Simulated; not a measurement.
Consider the redistribution: `O[SiH]1BO1` + `F[C@H]1S[Si@@H]1F` → `F[SiH]1BO1` + `O[Si@H]1S[C@H]1F`.

Isolated molecules relaxed with PBE0-D4/def2-TZVP; ΔE leaves out vibrations. CCSD(T)/CBS adds triple-zeta CCSD(T) − MP2 to the extrapolated MP2 energy (def2 sets, frozen cores). Each species was taken in one conformer, which may not be the lowest.

| species | HF/def2-TZVPP energy (Eh) |
| --- | --- |
| `O[SiH]1BO1` | -465.24177 |
| `F[C@H]1S[Si@@H]1F` | -924.54810 |
| `F[SiH]1BO1` | -489.26086 |
| `O[Si@H]1S[C@H]1F` | -900.53245 |

Q: Work out ΔE.

A: ΔE = (-489.26086) + (-900.53245) − (-465.24177) − (-924.54810) = -0.00344 Eh = -9.0 kJ/mol. CCSD(T)/CBS gives -9.0 kJ/mol.

Largest T1 diagnostic among the species: 0.016.

Leaving LDA and LC-ωPBE aside and taking each functional with its dispersion term where it has one, the values, not all of them listed here, spread over 1.4 kJ/mol, from BHLYP-D4 to PBE-D4. At CCSD(T), def2-SVP lies +3.2 kJ/mol from the extrapolated value and def2-TZVPP +0.5 kJ/mol.

Wall times of runs on species here (6 to 8 atoms): PBE-D4/def2-TZVPP single point (4 runs), 2.1 to 3.6 s each; PBE0-D4/def2-TZVP vibrational analysis (4 runs), 62 s to 3.1 min each. They ran on 2 threads of Arm Neoverse V1. The hosts were shared, and the program was a development build.
